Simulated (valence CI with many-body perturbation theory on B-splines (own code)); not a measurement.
## E1 line list for Lv101+

Calculated by configuration interaction combined with many-body perturbation theory (CI+MBPT): five valence electrons over a frozen Dirac-Fock core [Ne], a basis of 11 s, 11 p, 10 d, 8 f, 5 g, 2 h functions for each j, with the one-electron correlation potential Σ1 (screened to all orders), the two-electron term Σ2, the three-electron term Σ3, Breit, model QED; selected single and double excitations, second order for the rest, scaled by the run's own slope (own B-spline code, finite nucleus).

The last digits are not significant, and no measured levels were compared; by estimate large intervals hold to a few tenths of a per cent, small ones and those within an open d or f shell to about a per cent. Among the levels kept, up to 4100 cm⁻¹ of a level comes from second order outside the variational space, and about a tenth of that is noise between levels of different J, which matters for small intervals. The start configuration was taken from a lighter ion of the sequence.

Lines 201 to 250 of 523 in falling wavelength, among levels below 9075.6 eV, chosen from the strongest by gf and those to the six lowest levels. Wavelengths and rates use the calculated energies. Electric multipoles are in the length gauge with retardation, E1 and E2 with the static RPA response of the core. Weak lines are less certain than strong ones. Lines between different terms over intervals too small for the method are left out, as are lines whose strength nearly cancels. The highest levels of a list are the least certain.

Levels are named by their leading jj configuration (3d3/2^4 stands for four electrons in 3d with j = 3/2), which in mixed levels can hold well under half, so a name can repeat and another be missing. Letters in brackets count levels of one name in rising energy.

| λ vac (nm) | Upper | Lower | A (s⁻¹) | S (a.u.) with core polarisation | S without |
| --- | --- | --- | --- | --- | --- |
| 0.3083 | (3s 3p1/2 3p3/2 3d3/2^2) J=1/2 [c] | (3s^2 3p1/2 3d3/2^2) J=1/2 | 1.43e+14 | 4.15e-03 | 4.19e-03 |
| 0.3083 | (3s 3p1/2 3p3/2^2 3d5/2) J=3/2 [b] | (3s^2 3p1/2 3p3/2 3d5/2) J=5/2 [a] | 4.11e+13 | 2.38e-03 | 2.40e-03 |
| 0.3082 | (3s 3p1/2 3p3/2^2 3d3/2) J=3/2 [c] | (3s^2 3p1/2 3p3/2 3d3/2) J=3/2 [a] | 3.78e+13 | 2.18e-03 | 2.20e-03 |
| 0.3082 | (3s 3p1/2 3p3/2^2 3d5/2) J=7/2 [e] | (3s^2 3p1/2 3p3/2 3d5/2) J=7/2 [b] | 1.06e+14 | 1.23e-02 | 1.24e-02 |
| 0.3082 | (3s 3p1/2 3p3/2^2 3d5/2) J=5/2 [d] | (3s^2 3p1/2 3p3/2 3d5/2) J=5/2 [b] | 1.20e+13 | 1.04e-03 | 1.05e-03 |
| 0.3081 | (3s 3p1/2 3p3/2 3d3/2^2) J=5/2 [b] | (3s^2 3p1/2 3d3/2^2) J=5/2 | 7.75e+13 | 6.71e-03 | 6.78e-03 |
| 0.3081 | (3s 3p1/2 3p3/2^3) J=3/2 [b] | (3s^2 3p1/2 3p3/2^2) J=1/2 | 2.65e+13 | 1.53e-03 | 1.54e-03 |
| 0.3080 | (3s 3p1/2 3p3/2 3d3/2^2) J=3/2 [d] | (3s^2 3p1/2 3d3/2^2) J=5/2 | 6.22e+13 | 3.59e-03 | 3.62e-03 |
| 0.3079 | (3s 3p1/2^2 3p3/2 3d3/2) J=3/2 [b] | (3s^2 3p1/2^2 3d3/2) J=3/2 | 4.81e+13 | 2.77e-03 | 2.79e-03 |
| 0.3079 | (3s 3p1/2 3p3/2^2 3d3/2) J=1/2 [d] | (3s^2 3p1/2 3p3/2 3d3/2) J=1/2 [b] | 5.84e+13 | 1.68e-03 | 1.70e-03 |
| 0.3079 | (3s 3p1/2 3p3/2^2 3d5/2) J=7/2 [c] | (3s^2 3p1/2 3p3/2 3d5/2) J=5/2 [a] | 1.62e+13 | 1.87e-03 | 1.89e-03 |
| 0.3079 | (3s 3p1/2 3p3/2^2 3d5/2) J=7/2 [d] | (3s^2 3p1/2 3p3/2 3d5/2) J=5/2 [b] | 2.60e+13 | 2.99e-03 | 3.02e-03 |
| 0.3078 | (3s 3p1/2 3p3/2^2 3d5/2) J=5/2 [a] | (3s^2 3p1/2 3p3/2 3d5/2) J=7/2 [a] | 2.12e+13 | 1.83e-03 | 1.85e-03 |
| 0.3078 | (3s 3p1/2^2 3p3/2^2) J=3/2 | (3s^2 3p1/2^2 3p3/2) J=3/2 | 5.32e+13 | 3.06e-03 | 3.09e-03 |
| 0.3077 | (3s 3p1/2 3p3/2 3d3/2^2) J=3/2 [c] | (3s 3p1/2^2 3p3/2 3d3/2) J=1/2 [b] | 3.49e+13 | 2.01e-03 | 2.02e-03 |
| 0.3076 | (3s 3p1/2 3p3/2^2 3d3/2) J=5/2 [e] | (3s^2 3p1/2 3p3/2 3d3/2) J=5/2 [b] | 1.31e+14 | 1.13e-02 | 1.14e-02 |
| 0.3076 | (3s 3p1/2 3p3/2 3d3/2^2) J=5/2 [a] | (3s 3p1/2^2 3p3/2 3d3/2) J=3/2 [a] | 2.25e+13 | 1.94e-03 | 1.97e-03 |
| 0.3076 | (3s 3p1/2 3p3/2^2 3d5/2) J=3/2 [d] | (3s^2 3p1/2 3p3/2 3d5/2) J=3/2 [b] | 5.37e+13 | 3.09e-03 | 3.12e-03 |
| 0.3076 | (3s 3p1/2 3p3/2^2 3d3/2) J=7/2 [b] | (3s^2 3p1/2 3p3/2 3d3/2) J=7/2 | 5.33e+13 | 6.13e-03 | 6.18e-03 |
| 0.3076 | (3s 3p1/2 3p3/2 3d3/2^2) J=5/2 [e] | (3s^2 3p1/2 3d3/2^2) J=3/2 | 3.65e+14 | 3.14e-02 | 3.17e-02 |
| 0.3076 | (3p1/2^2 3p3/2^2 3d3/2) J=5/2 | (3s 3p1/2^2 3p3/2 3d3/2) J=5/2 [b] | 3.79e+13 | 3.27e-03 | 3.30e-03 |
| 0.3075 | (3s 3p1/2 3p3/2 3d3/2^2) J=7/2 [b] | (3s^2 3p1/2 3d3/2^2) J=5/2 | 3.39e+14 | 3.89e-02 | 3.93e-02 |
| 0.3075 | (3p1/2^2 3p3/2 3d3/2^2) J=5/2 | (3s 3p1/2^2 3d3/2^2) J=5/2 | 3.20e+13 | 2.75e-03 | 2.77e-03 |
| 0.3074 | (3s 3p1/2 3p3/2^2 3d3/2) J=3/2 [c] | (3s^2 3p1/2 3p3/2 3d3/2) J=5/2 [a] | 9.60e+13 | 5.51e-03 | 5.56e-03 |
| 0.3074 | (3s 3p1/2^2 3p3/2 3d3/2) J=5/2 [b] | (3s^2 3p1/2^2 3d3/2) J=3/2 | 4.93e+13 | 4.24e-03 | 4.28e-03 |
| 0.3074 | (3s 3p1/2 3p3/2^3) J=5/2 | (3s^2 3p1/2 3p3/2^2) J=3/2 | 4.71e+11 | 4.05e-05 | 4.07e-05 |
| 0.3073 | (3s 3p1/2 3p3/2 3d3/2^2) J=3/2 [h] | (3s^2 3p1/2 3d3/2^2) J=3/2 | 4.58e+13 | 2.63e-03 | 2.65e-03 |
| 0.3072 | (3s 3p1/2 3p3/2^2 3d3/2) J=3/2 [b] | (3s 3p1/2^2 3p3/2^2) J=3/2 | 6.45e+13 | 3.69e-03 | 3.72e-03 |
| 0.3071 | (3p1/2^2 3p3/2^2 3d3/2) J=5/2 | (3s 3p1/2^2 3p3/2 3d3/2) J=3/2 [b] | 1.06e+14 | 9.13e-03 | 9.22e-03 |
| 0.3071 | (3s 3p1/2 3p3/2^2 3d5/2) J=9/2 [c] | (3s^2 3p1/2 3p3/2 3d5/2) J=9/2 | 6.81e+13 | 9.73e-03 | 9.82e-03 |
| 0.3071 | (3s 3p1/2 3p3/2^2 3d5/2) J=3/2 [e] | (3s^2 3p1/2 3p3/2 3d5/2) J=1/2 | 8.68e+13 | 4.96e-03 | 5.01e-03 |
| 0.3071 | (3s 3p1/2 3p3/2^2 3d5/2) J=5/2 [c] | (3s^2 3p1/2 3p3/2 3d5/2) J=3/2 [a] | 8.04e+13 | 6.89e-03 | 6.96e-03 |
| 0.3070 | (3s 3p1/2 3p3/2^2 3d5/2) J=5/2 [e] | (3s^2 3p1/2 3p3/2 3d5/2) J=5/2 [b] | 1.77e+13 | 1.52e-03 | 1.53e-03 |
| 0.3070 | (3s 3p1/2 3p3/2^2 3d3/2) J=3/2 [f] | (3s^2 3p1/2 3p3/2 3d3/2) J=5/2 [b] | 7.78e+13 | 4.45e-03 | 4.49e-03 |
| 0.3070 | (3s 3p1/2 3d3/2^3) J=3/2 [a] | (3s 3p1/2^2 3d3/2^2) J=1/2 | 2.53e+13 | 1.45e-03 | 1.46e-03 |
| 0.3070 | (3s 3p1/2 3p3/2 3d3/2^2) J=3/2 [e] | (3s^2 3p1/2 3d3/2^2) J=5/2 | 4.36e+13 | 2.49e-03 | 2.51e-03 |
| 0.3069 | (3p1/2^2 3p3/2 3d3/2^2) J=7/2 | (3s 3p1/2^2 3d3/2^2) J=5/2 | 2.09e+14 | 2.39e-02 | 2.41e-02 |
| 0.3069 | (3s 3p1/2^2 3p3/2^2) J=1/2 | (3s^2 3p1/2^2 3p3/2) J=3/2 | 5.15e+13 | 1.47e-03 | 1.48e-03 |
| 0.3069 | (3s 3p1/2 3p3/2^2 3d5/2) J=3/2 [e] | (3s^2 3p1/2 3p3/2 3d5/2) J=3/2 [b] | 8.75e+13 | 4.99e-03 | 5.04e-03 |
| 0.3068 | (3s 3p1/2^2 3p3/2 3d5/2) J=5/2 [b] | (3s^2 3p1/2^2 3d5/2) J=5/2 | 1.62e+13 | 1.39e-03 | 1.40e-03 |
| 0.3068 | (3s 3p1/2 3p3/2 3d3/2^2) J=1/2 [d] | (3s^2 3p1/2 3d3/2^2) J=3/2 | 1.19e+14 | 3.38e-03 | 3.41e-03 |
| 0.3067 | (3s 3p1/2 3p3/2^2 3d5/2) J=5/2 [b] | (3s^2 3p1/2 3p3/2 3d5/2) J=7/2 [a] | 4.67e+13 | 4.00e-03 | 4.03e-03 |
| 0.3066 | (3s 3p1/2 3p3/2^2 3d3/2) J=1/2 [b] | (3s^2 3p1/2 3p3/2 3d3/2) J=3/2 [a] | 1.42e+14 | 4.05e-03 | 4.09e-03 |
| 0.3065 | (3s 3p1/2 3p3/2^2 3d3/2) J=5/2 [b] | (3s^2 3p1/2 3p3/2 3d3/2) J=3/2 [a] | 2.69e+13 | 2.29e-03 | 2.32e-03 |
| 0.3065 | (3s 3p1/2 3p3/2 3d3/2^2) J=5/2 [c] | (3s^2 3p1/2 3d3/2^2) J=5/2 | 1.39e+13 | 1.18e-03 | 1.20e-03 |
| 0.3064 | (3s 3p1/2 3p3/2 3d3/2^2) J=3/2 [c] | (3s 3p1/2^2 3p3/2 3d3/2) J=5/2 [b] | 1.09e+14 | 6.18e-03 | 6.24e-03 |
| 0.3064 | (3s^2 3p1/2 3p3/2 3d3/2) J=5/2 [a] | (3s^2 3p1/2^2 3p3/2) J=3/2 | 9.94e+10 | 8.47e-06 | 8.52e-06 |
| 0.3063 | (3p1/2^2 3p3/2 3d3/2^2) J=3/2 [b] | (3s 3p1/2^2 3d3/2^2) J=1/2 | 1.07e+14 | 6.10e-03 | 6.16e-03 |
| 0.3063 | (3s 3p1/2^2 3p3/2 3d5/2) J=3/2 [b] | (3s^2 3p1/2^2 3d5/2) J=5/2 | 5.96e+13 | 3.38e-03 | 3.41e-03 |
| 0.3063 | (3s^2 3p1/2 3d3/2 3d5/2) J=7/2 [a] | (3s^2 3p1/2^2 3d5/2) J=5/2 | 3.69e+12 | 4.18e-04 | 4.23e-04 |

Run time: the run behind this took 2.7 min on one thread of Arm Neoverse V2. The host was shared with other jobs, which can slow a run.
